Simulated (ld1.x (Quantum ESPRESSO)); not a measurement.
**PBE PAW dataset for Eu, fully relativistic all-electron reference.**

ld1.x (Quantum ESPRESSO) 7.5 input, shortened:

```
&input
   title='Eu', zed=63., rel=2, dft='PBE', iswitch=3,
   config='[Xe] 4f6 5d1 6s1.75 6p0.25', rel_dist='average'
 /
 &inputp
   pseudotype=3, lpaw=.true., tm=.true., lloc=-1, rcloc=2.15,
   nlcc=.true., new_core_ps=.true.,
   which_augfun='BESSEL', rmatch_augfun=1.80
 /
6
5S  1  0   2.00   0.00  1.75  1.95  0.0
6S  2  0   1.75   0.00  1.75  1.95  0.0
5P  2  1   6.00   0.00  2.10  2.40  0.0
6P  3  1   0.25   0.00  2.10  2.40  0.0
5D  3  2   1.00   0.00  1.95  2.30  0.0
5D  3  2   0.00   0.95  1.95  2.30  0.0
 &test
   configts(1)='5s2 5p6 5d1 6s1.75 6p0.25'
 /
```

Open shells are filled in proportion to 2j + 1 (rel_dist='average').

(1) Tests: 5s2 5p6 5d1 6s2 6p0; 5s2 5p6 5d1 6s1 6p0; 5s2 5p6 5d1 6s0 6p0; 5s2 5p6 5d0 6s2 6p1; 5s2 5p6 5d0 6s0 6p0; 5s2 5p6 5d2 6s0 6p0; 5s2 5p6 5d1 6s0 6p2. Which has the largest error in its energy relative to the reference configuration, and how large is it?

The ghost test of this file was not conclusive.

Answers

(1) 5s2 5p6 5d0 6s0 6p0, with -111 meV (all-electron minus pseudo) on +37.57 eV.

Time and hardware: the calculation behind this took 4.1 s of wall time on one thread (processor not recorded).
